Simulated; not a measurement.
All-electron atom: Ac76+ in [Ne] 3s1 3p1 4s1 (not the ground configuration).

All-electron calculation, scalar-relativistic Kohn-Sham, BLYP, spin-polarised, spherical densities, point nucleus; open shells are filled with parallel spins first (spin-orbit coupling, left out, can overturn this in heavy ions). Program: a radial shooting solver on a logarithmic mesh with Libxc functionals.

Energy parts (Ry):
| part | energy |
|---|---|
| total | -35547.4413 |
| kinetic | 43327.5611 |
| electron-nucleus | -81001.8275 |
| Hartree | 2507.5290 |
| exchange-correlation | -380.7040 |

Orbitals (lengths in bohr, moments of r in powers of bohr; r(max) is where P^2 peaks):
| orbital | occ. | eigenvalue (Ry) | <r^2> | <r^4> | r(max) | <r> |
|---|---|---|---|---|---|---|
| 1s up | 1 | -8414.944 | 0.0002862 | 2.316e-07 | 0.008599 | 0.01430 |
| 1s down | 1 | -8413.951 | 0.0002862 | 2.316e-07 | 0.008600 | 0.01430 |
| 2s up | 1 | -1967.721 | 0.004197 | 0.00003049 | 0.05044 | 0.05946 |
| 2s down | 1 | -1966.820 | 0.004193 | 0.00003042 | 0.05044 | 0.05944 |
| 2p up | 3 | -1736.996 | 0.003661 | 0.00002635 | 0.04264 | 0.05476 |
| 2p down | 3 | -1736.029 | 0.003658 | 0.00002628 | 0.04265 | 0.05473 |
| 3s up | 1 | -802.6364 | 0.02362 | 0.0008188 | 0.1365 | 0.1438 |
| 3s down | 0 | -798.5644 | 0.02362 | 0.0008193 | 0.1365 | 0.1438 |
| 3p up | 1 | -735.7898 | 0.02400 | 0.0008728 | 0.1364 | 0.1440 |
| 3p down | 0 | -731.7969 | 0.02400 | 0.0008732 | 0.1363 | 0.1440 |
| 4s up | 1 | -429.0836 | 0.08073 | 0.008953 | 0.2708 | 0.2676 |

The highest occupied level is 4s up at -5838.0 eV. The configuration is held as typed, so some empty levels lie below it. Summed over all electrons, <r^2> = 0.1593 bohr^2, which gives a Langevin (diamagnetic) susceptibility term of -0.126 x 10^-6 cm^3/mol.

Run time: the run behind this needed 0.11 s of wall time on one thread (processor not recorded).
